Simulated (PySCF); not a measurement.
Telling isomers of C4H6F2O2Si apart by NMR

Level of theory: shielding tensors at PBE0/pcSseg-1 (GIAO), coordinates at the GFN2-xTB level, in PySCF 2.14 (non-relativistic, equivalent nuclei averaged, gas phase, single conformer).

Shifts are taken against calculated references (same method and geometry level): ¹H (31.72 ppm) and ¹³C (186.93 ppm) against TMS. Splittings of carbon signals by F and P are missing where no couplings were computed. Where no couplings were computed, multiplicities follow the n + 1 count of equivalent neighbours, and m marks all less simple cases (inequivalent or close neighbours, rings, F or P nearby). Acid and N–H amide carbonyl carbons lie up to 10 ppm further downfield in solution (hydrogen bonding). Shifts are as computed. Against solution values, carbons near 30 ppm lie about +3 ppm off and those near 130 ppm about +5 ppm. Of 1211 compounds with measured shifts, 218 miss one by over three times the rms of a fit or turn the order of signals round; such compounds aren't used in these exercises. OH and NH positions are gas-phase values without hydrogen bonding to other molecules.

(1) Tabulate the signals of `O=CO[C@H]([SiH3])/C(F)=C/F`, `CC([SiH2]OC=O)=C(F)F`, `O=C(O)[C@@H]([SiH3])/C(F)=C\F` and their relative energies.

(2) What is the quickest way to tell O=CO[C@H]([SiH3])/C(F)=C/F from O=C(O)[C@@H]([SiH3])/C(F)=C\F?

(3) What is the quickest way to tell CC([SiH2]OC=O)=C(F)F from O=C(O)[C@@H]([SiH3])/C(F)=C\F?

(4) What is the quickest way to tell O=CO[C@H]([SiH3])/C(F)=C/F from CC([SiH2]OC=O)=C(F)F?

Results:

(1) 
```tsv
SMILES	carbon types	δC	δH	E rel. (kcal/mol)
O=CO[C@H]([SiH3])/C(F)=C/F	1×C 3×CH	169.9, 156.9, 139.8, 64.5	8.01 (s, 1H), 6.35 (m, 1H), 4.55 (m, 1H), 4.49 (m, 3H)	50.6
CC([SiH2]OC=O)=C(F)F	2×C 1×CH 1×CH3	167.8, 165.8, 80.3, 12.3	8.24 (s, 1H), 5.37 (s, 2H), 1.87 (s, 3H)	0.0
O=C(O)[C@@H]([SiH3])/C(F)=C\F	2×C 2×CH	175.0, 164.0, 152.9, 34.8	7.60 (m, 1H), 6.10 (br s, 1H), 4.31 (d, 3H), 3.15 (m, 1H)	30.7
```

Energies are electronic energies at PBE0/pcSseg-1 on these geometries, without zero-point or thermal terms, each for the one conformer computed, which needn't be the lowest.

(2) Both give the same number of carbon signals, but DEPT or the intensities differ. The first has an allylic sp3 CH bonded to O and Si at 64.5 ppm, the second an sp3 CH bonded to Si, α to a carbonyl at 34.8 ppm. Their most deshielded carbons lie at 169.9 and 175.0 ppm. In the proton spectra the most deshielded non-exchanging signals are 8.01 (s, 1H) and 7.60 (m, 1H).

(3) Both give the same number of carbon signals, but DEPT or the intensities differ. The first has a fully substituted alkene carbon (C) at 80.3 ppm, the second an sp3 CH bonded to Si, α to a carbonyl at 34.8 ppm. Their most deshielded carbons lie at 167.8 and 175.0 ppm. In the proton spectra the most deshielded non-exchanging signals are 8.24 (s, 1H) and 7.60 (m, 1H).

(4) Both give the same number of carbon signals, but DEPT or the intensities differ. The first has an allylic sp3 CH bonded to O and Si at 64.5 ppm, the second a fully substituted alkene carbon (C) at 80.3 ppm. Their most deshielded carbons lie at 169.9 and 167.8 ppm.

Time and hardware: 3 timed runs behind this (PBE0/pcSseg-1 NMR shielding; inputs of 15 atoms) needed 46 to 53 s of wall time each, on one thread of Arm Neoverse N1 (where recorded). Some hosts were shared with other jobs.
